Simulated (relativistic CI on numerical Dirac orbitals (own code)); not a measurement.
# Calculated levels, At³⁴⁺

These numbers are calculated, not measured: Dirac-Coulomb-Breit CI, separate exchange-only KLI orbitals for each configuration, model QED (radiative potential, 1s self-energy scaled to tabulated hydrogen-like ionisation energies), unscaled Slater integrals (own radial code, finite nucleus).

Configurations in the expansion (outside the closed core [Ar] 3d10): 4s2 4p6 4d10 4f5, 4s2 4p6 4d9 4f6, 4s2 4p6 4d10 4f4 5s, 4s2 4p6 4d10 4f4 5p, 4s2 4p6 4d10 4f3 5s2, 4s2 4p5 4d10 4f6, 4s2 4p6 4d10 4f3 5s 5p, 4s2 4p6 4d10 4f4 5d, 4s2 4p6 4d10 4f3 5p2, 4s 4p6 4d10 4f6, 4s2 4p6 4d10 4f3 5s 5d, 4s2 4p6 4d10 4f4 6p, 4p6 4d10 4f7. Levels of other configurations are missing.

The lowest level is 4s2 4p6 4d10 4f5 6H°_5/2, with 38 % of that term; Hund's rules for 4s2 4p6 4d10 4f5 give 6H° with J = 5/2, in agreement.

| No. | Configuration | Term | J | E (cm⁻¹) | % | Next component (%) | jj configuration (%) |
| --- | --- | --- | --- | --- | --- | --- | --- |
| 1 | 4s2 4p6 4d10 4f5 | 6H° | 5/2 | 0.0 | 38 | 35 4G° | 4f5/2^5 (79) |
| 2 | 4s2 4p6 4d10 4f5 | 6H° | 7/2 | 39120.6 | 63 | 27 4G° | 4f5/2^4 4f7/2 (83) |
| 3 | 4s2 4p6 4d10 4f5 | 6H° | 5/2 | 52143.9 | 27 | 23 6F° | 4f5/2^4 4f7/2 (73) |
| 4 | 4s2 4p6 4d10 4f5 | 6F° | 3/2 | 56605.0 | 48 | 29 4F° | 4f5/2^4 4f7/2 (88) |
| 5 | 4s2 4p6 4d10 4f5 | 6F° | 1/2 | 63029.8 | 63 | 26 4D° | 4f5/2^4 4f7/2 (73) |
| 6 | 4s2 4p6 4d10 4f5 | 6H° | 9/2 | 64707.0 | 66 | 11 4G° | 4f5/2^4 4f7/2 (49) |
| 7 | 4s2 4p6 4d10 4f5 | 2L° | 15/2 | 79034.8 | 22 | 21 4M° | 4f5/2^4 4f7/2 (91) |
| 8 | 4s2 4p6 4d10 4f5 | 6H° | 11/2 | 79290.5 | 48 | 21 4I° | 4f5/2^4 4f7/2 (55) |
| 9 | 4s2 4p6 4d10 4f5 | 6F° | 7/2 | 81856.0 | 46 | 20 4F° | 4f5/2^4 4f7/2 (48) |
| 10 | 4s2 4p6 4d10 4f5 | 6H° | 13/2 | 86764.5 | 28 | 27 4I° | 4f5/2^4 4f7/2 (64) |
| 11 | 4s2 4p6 4d10 4f5 | 6F° | 9/2 | 100458.9 | 40 | 15 4G° | 4f5/2^4 4f7/2 (52) |
| 12 | 4s2 4p6 4d10 4f5 | 6F° | 5/2 | 109692.0 | 50 | 15 2F° | 4f5/2^3 4f7/2^2 (74) |
| 13 | 4s2 4p6 4d10 4f5 | 4G° | 11/2 | 116124.7 | 23 | 22 6F° | 4f5/2^4 4f7/2 (45) |
| 14 | 4s2 4p6 4d10 4f5 | 6H° | 15/2 | 118658.6 | 33 | 33 4M° | 4f5/2^3 4f7/2^2 (84) |
| 15 | 4s2 4p6 4d10 4f5 | 4I° | 9/2 | 119612.2 | 43 | 19 2H° | 4f5/2^3 4f7/2^2 (71) |
| 16 | 4s2 4p6 4d10 4f5 | 4F° | 3/2 | 121912.8 | 58 | 31 6F° | 4f5/2^3 4f7/2^2 (84) |
| 17 | 4s2 4p6 4d10 4f5 | 4P° | 5/2 | 122846.1 | 26 | 20 6P° | 4f5/2^3 4f7/2^2 (58) |
| 18 | 4s2 4p6 4d10 4f5 | 4L° | 13/2 | 124426.2 | 41 | 37 6H° | 4f5/2^3 4f7/2^2 (60) |
| 19 | 4s2 4p6 4d10 4f5 | 4K° | 11/2 | 125052.6 | 35 | 22 6F° | 4f5/2^3 4f7/2^2 (61) |
| 20 | 4s2 4p6 4d10 4f5 | 2P° | 1/2 | 135335.6 | 64 | 24 6F° | 4f5/2^3 4f7/2^2 (70) |
| 21 | 4s2 4p6 4d10 4f5 | 4M° | 17/2 | 136072.9 | 59 | 18 4L° | 4f5/2^3 4f7/2^2 (97) |
| 22 | 4s2 4p6 4d10 4f5 | 4G° | 7/2 | 137718.2 | 33 | 24 4H° | 4f5/2^3 4f7/2^2 (73) |
| 23 | 4s2 4p6 4d10 4f5 | 6P° | 3/2 | 140205.9 | 42 | 35 4P° | 4f5/2^3 4f7/2^2 (54) |
| 24 | 4s2 4p6 4d10 4f5 | 2G° | 7/2 | 147808.0 | 36 | 23 4G° | 4f5/2^3 4f7/2^2 (54) |
| 25 | 4s2 4p6 4d10 4f5 | 4L° | 15/2 | 152577.8 | 52 | 25 4K° | 4f5/2^3 4f7/2^2 (88) |
| 26 | 4s2 4p6 4d10 4f5 | 4G° | 9/2 | 152945.5 | 37 | 33 4H° | 4f5/2^3 4f7/2^2 (87) |
| 27 | 4s2 4p6 4d10 4f5 | 4M° | 19/2 | 154389.7 | 46 | 25 2N° | 4f5/2^3 4f7/2^2 (84) |
| 28 | 4s2 4p6 4d10 4f5 | 4I° | 9/2 | 154915.1 | 30 | 22 6F° | 4f5/2^3 4f7/2^2 (41) |
| 29 | 4s2 4p6 4d10 4f5 | 4H° | 11/2 | 158914.8 | 29 | 22 4I° | 4f5/2^3 4f7/2^2 (73) |
| 30 | 4s2 4p6 4d10 4f5 | 2N° | 21/2 | 159544.9 | 43 | 36 4M° | 4f5/2^3 4f7/2^2 (90) |

Energies count from the lowest computed level; ° marks odd parity. Filled j subshells are mostly left out of the jj labels.

The mean weight of the leading LS term, summed over parents, in these 30 levels is 42 %, and that of the leading jj configuration (from the same eigenvectors) 70 %, so jj coupling describes them better and the LS labels are nominal.

At this charge energies of transitions that change n are usually good to better than 1 %, and those within a shell (Δn = 0) to a few per cent. Terms inside the open d or f shell come out 10 to 20 % too wide with unscaled integrals.

LS names give the leading component of a level, which can be under half, so a name can repeat, a term be missing and a line seem to break the LS rules.

Timing: the calculation behind this took 9 s on one thread (processor not recorded).
